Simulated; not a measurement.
Born–Oppenheimer molecular dynamics of BCl2H3O2 (8 atoms, charge 0, multiplicity 1). It starts at the highest image of a converged band, a first-order saddle point between two minima.

Level of theory: RKS PBE0-D4/def2-SVP.

```
ensemble                      : NVE (velocity Verlet)
time step                     : 0.5 fs
steps asked                   : 200
starting velocities drawn for : 300 K
seed                          : 10787
```

First frame:

```xyz
8
Properties=species:S:1:pos:R:3
B -0.010 0.304 -0.054
Cl -0.074 -0.294 2.158
O 1.226 0.057 -0.517
H 1.322 -0.809 -0.924
Cl -1.484 -0.368 -0.811
O -0.165 1.682 0.487
H -1.053 2.020 0.297
H -0.156 1.173 1.552
```

(1) What does the run give?

(2) What happens to the structure?

(3) How do temperature and energy run in time?

Results:

(1) The run went to its last step.

```
steps done                                               : 200
time covered                                             : 100 fs
mean temperature over the second half                    : 1096 K
spread of the potential energy over the second half      : 5.5 meV per atom
mean potential energy of the second half above the start : -77.1 meV per atom
```

The conserved energy stayed within 0.21 meV per atom of its start (net change 0.14 meV per atom), so the integration is sound. The system heated up, since it started high on the potential surface and ran downhill. A run of 0.1 ps of so small a system gives no equilibrium averages. The orbitals stay closed-shell, which can raise the energy where a bond breaks towards radicals; this wasn't checked here.

(2) The step under study would form B1–O6, Cl2–H8 and break B1–Cl2, O6–H8. These pairs go: B1–O6 1.49 → 1.37 Å, Cl2–H8 1.59 → 1.35 Å, B1–Cl2 2.29 → 4.17 Å, O6–H8 1.18 → 5.56 Å. In the last frame they stand as after the step (other bonds may differ from the relaxed reactants and products). It ends as BClH2O2 + ClH. Pairs count as bonded within 1.25 times the sum of covalent radii (0.12 Å more for H–H). This is one draw of velocities; another would differ in detail.

(3) 
```csv
time (fs),T (K),potential energy less start (eV),conserved less start (meV/atom)
0.0,300,0.000,0.00
5.0,195,0.082,0.09
10.0,249,0.041,0.14
15.0,407,-0.082,0.14
20.0,619,-0.247,0.04
25.0,838,-0.418,-0.08
30.0,950,-0.505,-0.05
35.0,987,-0.532,0.05
40.0,974,-0.522,0.09
45.0,992,-0.536,0.13
50.0,1132,-0.644,0.11
55.0,1112,-0.630,0.06
60.0,1116,-0.632,0.06
65.0,1091,-0.612,0.11
70.0,1120,-0.636,0.03
75.0,1141,-0.652,-0.02
80.0,1180,-0.683,-0.05
85.0,1148,-0.658,-0.05
90.0,990,-0.534,0.13
95.0,969,-0.518,0.19
100.0,1018,-0.556,0.14
```

The run took 12 min on 2 threads of Arm Neoverse N1 (shared host), peak memory 0.19 GiB.
